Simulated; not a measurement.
The actinium ion Ac+ is in [Rn] 7s2. Calculated with a radial shooting solver on a logarithmic mesh with Libxc functionals: scalar-relativistic Kohn-Sham, r2SCAN, spin-polarised, spherical densities, finite nucleus; meta-GGA in the generalised Kohn-Sham scheme; Fermi nuclear charge, rms radius of each element as measured or else 0.836 A^(1/3) + 0.57 fm. Open shells are filled with parallel spins first. One electron is removed from 6p, 7s, 6s, 5d in turn, with full relaxation. Which removal costs least, and what does each cost?

Answer. 7s 11.323 eV; 6p 32.255 eV; 6s 53.904 eV; 5d 96.950 eV. The 7s electron leaves first.

Timing: 5 timed runs behind this took 0.35 to 0.37 s of wall time each (median 0.36 s), on one thread (processor not recorded).
